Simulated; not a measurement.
K, 19 electrons, occupied as [Ar] 3d1 (not the ground configuration). Method: Dirac Kohn-Sham, PBEsol, spin-unpolarised, spherical densities, point nucleus; open shells fill j = l - 1/2 first; computed with a radial shooting solver on a logarithmic mesh with Libxc functionals.

Normalised radial functions P(r) = r R(r) (large component), r in bohr:

r	2p1/2	3s1/2	3p3/2
0.008681	0.0167	0.1197	0.0048
0.01002	0.0218	0.1344	0.0063
0.01167	0.0287	0.1512	0.0084
0.01348	0.0373	0.1680	0.0111
0.01569	0.0491	0.1867	0.0147
0.01827	0.0644	0.2057	0.0194
0.0211	0.0831	0.2235	0.0252
0.02456	0.1084	0.2411	0.0330
0.02836	0.1388	0.2558	0.0425
0.03302	0.1793	0.2675	0.0551
0.03844	0.2303	0.2737	0.0710
0.04439	0.2898	0.2724	0.0895
0.05168	0.3664	0.2612	0.1134
0.05968	0.4534	0.2389	0.1404
0.06948	0.5617	0.2010	0.1739
0.08089	0.6868	0.1463	0.2122
0.09342	0.8198	0.0784	0.2524
0.1088	0.9721	-0.0096	0.2974
0.1256	1.1225	-0.1055	0.3403
0.1462	1.2796	-0.2143	0.3820
0.1689	1.4165	-0.3161	0.4137
0.1966	1.5352	-0.4105	0.4327
0.2289	1.6128	-0.4766	0.4298
0.2643	1.6362	-0.4992	0.4002
0.3077	1.5986	-0.4674	0.3349
0.3553	1.5013	-0.3767	0.2375
0.4137	1.3385	-0.2163	0.0976
0.4816	1.1280	0.0008	-0.0745
0.5562	0.9046	0.2396	-0.2567
0.6475	0.6684	0.4974	-0.4529
0.7478	0.4664	0.7163	-0.6247
0.8705	0.2921	0.8880	-0.7707
1.005	0.1705	0.9717	-0.8587
1.17	0.0861	0.9680	-0.8880
1.363	0.0380	0.8791	-0.8519
1.574	0.0152	0.7391	-0.7669
1.832	0.0049	0.5638	-0.6403
2.116	0.0014	0.4000	-0.5044
2.463	0.0003	0.2523	-0.3636
2.867	0.0000	0.1427	-0.2411
3.311	0.0000	0.0744	-0.1504
3.855	0.0000	0.0327	-0.0827
4.452	0.0000	0.0130	-0.0421
5.183	0.0000	0.0042	-0.0184
6.033	0.0000	0.0011	-0.0069
6.968	0.0000	0.0003	-0.0024
8.112	0.0000	0.0000	-0.0006
9.368	0.0000	0.0000	-0.0001
10.91	0.0000	0.0000	0.0000
12.6	0.0000	0.0000	0.0000
14.66	0.0000	0.0000	0.0000
17.07	0.0000	0.0000	0.0000
19.71	0.0000	0.0000	0.0000
22.95	0.0000	0.0000	0.0000
26.5	0.0000	0.0000	0.0000
30.86	0.0000	0.0000	0.0000

2p1/2: eigenvalue -283.37 eV, 0 radial nodes, <r> = 0.349 bohr, 90 % of the charge inside 0.578 bohr. 3s1/2: eigenvalue -36.822 eV, 2 radial nodes at r = 0.107, 0.481 bohr, <r> = 1.27 bohr, 90 % of the charge inside 1.92 bohr. 3p3/2: eigenvalue -20.269 eV, 1 radial node at r = 0.452 bohr, <r> = 1.44 bohr, 90 % of the charge inside 2.24 bohr.

The calculation behind this needed 0.19 s on one thread of Intel Xeon Platinum 8259CL. The host was shared, so the time is rough.
